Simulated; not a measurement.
Consider the ligand exchange at a B–O bond: `BO[SiH2]B` + `CC(N)O` → `BNC(C)O` + `B[SiH2]O`.

Program: an electronic-structure code. Geometries: PBE0-D4/def2-TZVP. ΔE: electronic, gas phase. CBS: MP2 limit from def2 TZ/QZ plus the TZ coupled-cluster correction, frozen cores. Functionals use def2-TZVPP. Each species was taken in one conformer, which may not be the lowest.

```tsv
species	B2PLYP energy (Eh)
`BO[SiH2]B`	-417.88053
`CC(N)O`	-210.32050
`BNC(C)O`	-235.78453
`B[SiH2]O`	-392.42059
```

Problem. Work out ΔE.

Solution. ΔE = (-235.78453) + (-392.42059) − (-417.88053) − (-210.32050) = -0.00409 Eh = -0.11 eV. CCSD(T)/CBS gives -0.13 eV.

Largest T1 diagnostic among the species: 0.013.

In def2-TZVPP, CCSD(T) changes the Hartree–Fock value by −0.16 eV (the triples alone add −0.02 eV) and MP2 changes it by −0.17 eV.

Wall times of runs on species here: PBE0-D4/def2-TZVP vibrational analysis (3 runs), 49 s to 2.2 min each. They ran on 2 threads of Arm Neoverse V2. Shared hosts; development build.
